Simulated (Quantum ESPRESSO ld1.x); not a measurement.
Values are calculated unless marked as measured or tabulated.
Species: the manganese ion Mn+. Configuration: [Ar] 3d4 4s2 (not the ground configuration). Level of theory: scalar-relativistic Kohn-Sham, LDA (Slater exchange, Perdew-Zunger correlation), spin-polarised, spherical densities, point nucleus; open shells are filled with parallel spins first (ld1.x of Quantum ESPRESSO 7.5).

Radial electron density D(r) = 4 pi r^2 rho(r):

```
   r/bohr * D(r) (the largest magnitude, 33.1, reaches the edge; | marks zero)
 0.006665 |       *
 0.007636 |        *
 0.008679 |          *
 0.009943 |             *
   0.0113 |                *
  0.01295 |                   *
  0.01483 |                       *
  0.01686 |                           *
  0.01931 |                               *
  0.02213 |                                    *
  0.02515 |                                        *
  0.02881 |                                            *
  0.03301 |                                               *
  0.03752 |                                                *
  0.04299 |                                                 *
  0.04925 |                                                *
  0.05597 |                                              *
  0.06413 |                                           *
  0.07347 |                                        *
   0.0835 |                                      *
  0.09567 |                                      *
   0.1096 |                                       *
   0.1246 |                                          *
   0.1427 |                                               *
   0.1622 |                                                   *
   0.1858 |                                                      *
   0.2129 |                                                     *
    0.242 |                                                 *
   0.2772 |                                          *
   0.3176 |                                 *
    0.361 |                         *
   0.4136 |                    *
   0.4738 |                  *
   0.5385 |                    *
    0.617 |                      *
   0.7069 |                       *
   0.8034 |                       *
   0.9205 |                    *
    1.055 |               *
    1.199 |           *
    1.373 |       *
    1.573 |    *
    1.788 |   *
    2.049 |  *
    2.328 | *
    2.667 | *
    3.056 |*
    3.473 |*
    3.979 *
    4.559 *
    5.182 *
    5.937 *
    6.801 *
     7.73 *
    8.856 *
```

D(r) has 3 maxima, at r = 0.0423, 0.195, 0.724 bohr, and minima at 0.0934, 0.470 bohr, inside which lie 2.12, 10.62 electrons.

Time and hardware: the calculation behind this needed 0.82 s of wall time on one thread (processor not recorded).
